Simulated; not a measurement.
A set of 12 reactions (ligand exchange), with CCSD(T)/CBS values in kJ/mol:

| reaction | ΔE |
| --- | --- |
| `C[N]=[W](=[O])([OH])[N](C)C` + `CNC` → `C[N]=[W](=[O])([N](C)C)[N](C)C` + H₂O | 14.1 |
| `C#CCBCC` + `[SiH3]S` → `CCBS[SiH3]` + `C#CC` | -87.7 |
| `[NH2][AlH][SiH2]S` + H₂Te → `[NH2][AlH][SiH2][TeH]` + H₂S | -18.2 |
| `O=C[Te][SiH2][AlH2]` + H–F → `F[SiH2][AlH2]` + `O=C[TeH]` | -19.4 |
| `O[SiH]1CN1` + PH₃ → `P[SiH]1CN1` + H₂O | 79.6 |
| `O[SiH2][Se][SiH3]` + `OC(O)=S` → `OC(=S)O[SiH3]` + `O[SiH2][SeH]` | -28.0 |
| `[CH3][Sn][Br]` + HBr → `[Br][Sn][Br]` + CH₄ | -179.0 |
| `C[O][Ti]([F])([Cl])[NH]C(C)(C)C` + H₂Se → `C[O][Ti]([F])([Cl])[SeH]` + `CC(C)(C)N` | -10.4 |
| `[OH][Mo](=[S])(=[S])[Cl]` + NH₃ → `[NH2][Mo]([OH])(=[S])=[S]` + HCl | 59.3 |
| `BO[C](=O)[GeH3]` + `C=C[SiH2]N` → `BN[SiH2]C=C` + `O=[C](O)[GeH3]` | -34.4 |
| `Cl[SiH2][SnH3]` + `[SH][GeH3]` → `Cl[SiH2][S][GeH3]` + `[SnH4]` | -40.7 |
| `[NH2][AlH][O][SiH2][SiH3]` + H₂Se → `[NH2][AlH][SeH]` + `O[SiH2][SiH3]` | 41.0 |

Computed with an electronic-structure code on PBE0-D4/def2-TZVP structures; ΔE is electronic, products minus reactants. CBS: MP2 limit from def2 TZ/QZ plus the TZ coupled-cluster correction, frozen cores. This one scheme is used for every species. DFT in def2-TZVPP. B3LYP here is the variant with VWN-RPA as its local correlation; programs differ in this. def2 core potentials past Kr. For Br, Ge, Mo, Se, Sn, Te, Ti, W outer-core shells are correlated without core-valence functions, which leaves a few kJ/mol of doubt a bond. Scalar relativity is left out up to krypton. Each species was taken in one conformer, which may not be the lowest. Close contacts that the SMILES don't draw, and that count in the energies: Al···Te 2.86 Å in `O=C[Te][SiH2][AlH2]`.

Give the mean, mean absolute and largest difference (level minus CCSD(T)/CBS, kJ/mol) for: PBE-D4, PBE0-D4, B3LYP-D4, ωB97X-V, B2PLYP, PBE, r2SCAN, HF/def2-TZVPP, SCS-MP2/def2-TZVPP, CCSD/def2-TZVPP, HF/def2-QZVPP, MP2/def2-QZVPP, SCS-MP2/def2-QZVPP, MP2/CBS(def2). (An estimate is asked.)

The program gave:
```csv
level,mean,mean absolute,largest
PBE-D4,-1.1,7.2,-14.6
PBE0-D4,-0.9,5.6,9.4
B3LYP-D4,-0.8,5.5,-18.8
ωB97X-V,0.2,5.7,-21.0
B2PLYP,-1.1,7.6,-24.9
PBE,-1.5,8.4,18.4
r2SCAN,-0.8,5.2,17.1
HF/def2-TZVPP,-1.6,17.0,-69.9
SCS-MP2/def2-TZVPP,0.2,5.7,-15.5
CCSD/def2-TZVPP,0.5,6.0,-20.5
HF/def2-QZVPP,-1.5,17.5,-73.0
MP2/def2-QZVPP,-0.1,5.1,19.6
SCS-MP2/def2-QZVPP,0.2,4.7,13.8
MP2/CBS(def2),-0.2,6.2,20.9
```

The largest T1 diagnostic in the set is 0.025, for `[NH2][Mo]([OH])(=[S])=[S]` (customary mark 0.02).

CCSD(T)/CBS is a level of theory with its own doubt, and the functionals carry their triple-zeta basis error, so these figures describe this set and don't rank the functionals.

Wall times of runs on species here (2 to 25 atoms): PBE-D4/def2-TZVPP single point (46 runs), 0.2 to 16 s each on 2 to 4 threads, plus one NVIDIA H100 GPU for 4 of the runs; CCSD(T)/def2-QZVPP single point (11 runs), 0.75 to 10 s each on 2 threads, plus one NVIDIA H100 GPU for one of the runs; MP2/def2-QZVPP single point (34 runs), 5.5 to 96 s each on 2 to 4 threads, plus one NVIDIA H100 GPU for 4 of the runs; PBE0-D4/def2-TZVP vibrational analysis (37 runs), 0.8 s to 5.3 min each on 2 to 4 threads. They ran on various AMD EPYC, Arm Neoverse and Intel Xeon processors (where recorded). Some hosts and some GPUs were shared with other jobs. The program was a development build.
